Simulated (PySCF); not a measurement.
# Predicted spectroscopic data

Fast rotation and ring inversion assumed for equivalent nuclei, one computed conformer, in vacuum, no relativistic terms. Coordinates at the GFN2-xTB level; σ from GIAO-PBE0/pcSseg-1; PySCF 2.14.

Scale: TMS for 1H (31.72 ppm), 13C (186.93 ppm) (reference shieldings calculated alike). Where no couplings were computed, multiplicities follow the n + 1 count of equivalent neighbours, and m marks all less simple cases (inequivalent or close neighbours, rings, F or P nearby). Shifts are as computed. Against solution values, carbons near 30 ppm lie about +3 ppm off and those near 130 ppm about +5 ppm. Of 1309 compounds with measured shifts, 239 miss one by over three times the rms of a fit or turn the order of signals round; such compounds aren't used in these exercises. OH and NH positions are gas-phase values without hydrogen bonding to other molecules.

**1.** `C/C=C(/C)C[SiH3]`, C$_{5}$H$_{12}$Si. 1H NMR (400 MHz, computed): δ 5.44 (q, 1H), 3.83 (t, 3H), 1.84 (s, 3H), 1.75 (d, 3H), 1.74 (q, 2H). 13C{1H} NMR (computed): δ 139.5 (C), 125.4 (CH), 28.4 (CH3), 17.3 (CH3), 15.8 (CH2).

**2.** `[Si@H]1(C)C[C@@H](C)C1`, C$_{5}$H$_{12}$Si. 1H NMR (400 MHz, computed): δ 4.87 (m, 1H), 2.40 (m, 1H), 1.67 (m, 2H), 1.16 (d, 3H), 0.88 (m, 2H), 0.29 (d, 3H). 13C{1H} NMR (computed): δ 30.0 (CH3), 28.8 (CH), 23.4 (CH2), -0.7 (CH3).

**3.** 3,3-dimethylbutylamine (CC(C)(C)CCN, C$_{6}$H$_{15}$N). 1H NMR (400 MHz, computed): δ 2.80 (t, 2H), 1.17 (t, 2H), 0.94 (s, 9H), 0.35 (br s, 2H). 13C{1H} NMR (computed): δ 58.1, 43.6, 31.6, 31.6.

**4.** SMILES C=C(C)[SiH](C)C, C$_{5}$H$_{12}$Si. 1H NMR (400 MHz, computed): δ 5.92 (br s, 1H), 5.70 (br s, 1H), 4.53 (sept, 1H), 1.93 (s, 3H), 0.15 (d, 6H). 13C{1H} NMR (computed): δ 155.1 (C), 133.2 (CH2), 25.6 (CH3), -3.2 (CH3).

Run times: 4 timed runs behind this (PBE0/pcSseg-1 NMR shielding; inputs of 18 to 22 atoms) took 38 to 50 s of wall time each, on one thread of Arm Neoverse N1. The hosts were shared with other jobs.
